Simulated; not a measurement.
The numbers below are computed, except where a source is named.
Ra44+, 44 electrons, occupied as [Kr] 4d8 (the NIST ground configuration).

Level of theory: scalar-relativistic Kohn-Sham, r2SCAN, spin-polarised, spherical densities, finite nucleus; open shells are filled with parallel spins first (spin-orbit coupling, left out, can overturn this in heavy ions); meta-GGA in the generalised Kohn-Sham scheme; Fermi nuclear charge, rms radius 5.7211 fm (a radial shooting solver on a logarithmic mesh with Libxc functionals).

Energy parts (eV):
total: -645368.97
kinetic: 750520.56
electron-nucleus: -1530897.32
Hartree: 144642.67
exchange-correlation: -9634.89

Orbitals (lengths in bohr, moments of r in powers of bohr):
\begin{tabular}{lrrrr}
orbital & occ. & eigenvalue (eV) & <r^2> & <r> \\ \hline
1s up & 1 & -106253.4 & 0.0002964 & 0.01457 \\
1s down & 1 & -106253.4 & 0.0002964 & 0.01457 \\
2s up & 1 & -21208.63 & 0.004452 & 0.06119 \\
2s down & 1 & -21204.65 & 0.004451 & 0.06119 \\
2p up & 3 & -18191.20 & 0.003897 & 0.05640 \\
2p down & 3 & -18187.92 & 0.003896 & 0.05639 \\
3s up & 1 & -6754.037 & 0.02806 & 0.1566 \\
3s down & 1 & -6753.219 & 0.02805 & 0.1566 \\
3p up & 3 & -5899.495 & 0.02947 & 0.1594 \\
3p down & 3 & -5898.347 & 0.02945 & 0.1594 \\
3d up & 5 & -5118.295 & 0.02435 & 0.1446 \\
3d down & 5 & -5115.555 & 0.02435 & 0.1446 \\
4s up & 1 & -2954.110 & 0.1161 & 0.3213 \\
4s down & 1 & -2946.131 & 0.1162 & 0.3214 \\
4p up & 3 & -2646.519 & 0.1279 & 0.3362 \\
4p down & 3 & -2638.733 & 0.1280 & 0.3364 \\
4d up & 5 & -2336.130 & 0.1293 & 0.3363 \\
4d down & 3 & -2328.205 & 0.1295 & 0.3366 \\
\end{tabular}

The highest occupied level is 4d down at -2328.2 eV. The spin density at the nucleus is -17.23 e/bohr^3 (1s -2.56, 2s -69.81, 3s 26.06, 4s 29.07). The density falls to 0.001 e/bohr^3 at r = 0.94 bohr. The electron density at the nucleus is 4.845e+06 e/bohr^3 (large components only). Spin moment in Bohr magnetons: 2.

Time and hardware: the calculation behind this needed 0.21 s (wall time) on one thread (processor not recorded).
